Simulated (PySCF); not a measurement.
PySCF input (CCSD(T)/cc-pVDZ):

```python
from pyscf import gto, scf, mp, cc as ccmod

mol = gto.M(
    atom='''
    Si    0.01529876    0.01273124    0.57681924
    F     1.02401244   -0.69021782   -0.46109671
    F    -1.04781051    0.67041367   -0.43617766
    ''',
    basis='cc-pvdz',
    charge=0,
    spin=0,
    verbose=4,
)

mf = scf.RHF(mol)
mf.conv_tol = 1e-10
mf.max_cycle = 100
mf.kernel()
mp2 = mp.MP2(mf, frozen=7).run()
cc = ccmod.CCSD(mf, frozen=7)
cc.max_cycle = 100
cc.kernel()
et = cc.ccsd_t()
print(f'E(CCSD(T)) = {cc.e_tot + et:.9f}')
```

End of the output:

```
Extra cycle  E= -487.894576262753  delta_E= -5.23e-12  |g|= 9.13e-07  |ddm|= 2.54e-06
converged SCF energy = -487.894576262753

******** <class 'pyscf.mp.mp2.RMP2'> ********
nocc = 9, nmo = 39
frozen orbitals 7
E(RMP2) = -488.347780636384  E_corr = -0.453204373630093
E(SCS-RMP2) = -488.333480693022  E_corr = -0.438904430269045
E_corr(same-spin) = -0.12108555933123
E_corr(oppo-spin) = -0.332118814298863

******** <class 'pyscf.cc.ccsd.CCSD'> ********
CC2 = 0
CCSD nocc = 9, nmo = 39
frozen orbitals 7
max_cycle = 100
direct = 0
conv_tol = 1e-07
conv_tol_normt = 1e-05
diis_space = 6
diis_start_cycle = 0
diis_start_energy_diff = 1e+09
Init t2, MP2 energy = -488.347780629767  E_corr(MP2) -0.453204367013328
Init E_corr(CCSD) = -0.453204367013678
cycle = 1  E_corr(CCSD) = -0.450919019447975  dE = 0.00228534757  norm(t1,t2) = 0.069713
cycle = 2  E_corr(CCSD) = -0.463583070913404  dE = -0.0126640515  norm(t1,t2) = 0.0244148
cycle = 3  E_corr(CCSD) = -0.46363252530983  dE = -4.94543964e-05  norm(t1,t2) = 0.0141828
cycle = 4  E_corr(CCSD) = -0.465938047000314  dE = -0.00230552169  norm(t1,t2) = 0.00580833
cycle = 5  E_corr(CCSD) = -0.46590509642119  dE = 3.29505791e-05  norm(t1,t2) = 0.00102004
cycle = 6  E_corr(CCSD) = -0.465814800787367  dE = 9.02956338e-05  norm(t1,t2) = 0.00042855
cycle = 7  E_corr(CCSD) = -0.465816204626728  dE = -1.40383936e-06  norm(t1,t2) = 9.41631e-05
cycle = 8  E_corr(CCSD) = -0.465820460902757  dE = -4.25627603e-06  norm(t1,t2) = 2.90512e-05
cycle = 9  E_corr(CCSD) = -0.465820783773075  dE = -3.22870318e-07  norm(t1,t2) = 1.14018e-05
cycle = 10  E_corr(CCSD) = -0.465820955405944  dE = -1.71632869e-07  norm(t1,t2) = 3.17465e-06
cycle = 11  E_corr(CCSD) = -0.465820895365596  dE = 6.00403477e-08  norm(t1,t2) = 9.80509e-07
CCSD converged
E(CCSD) = -488.360397158119  E_corr = -0.4658208953655958
CCSD(T) correction = -0.00878872273073785
E(CCSD(T)) = -488.369185881
```
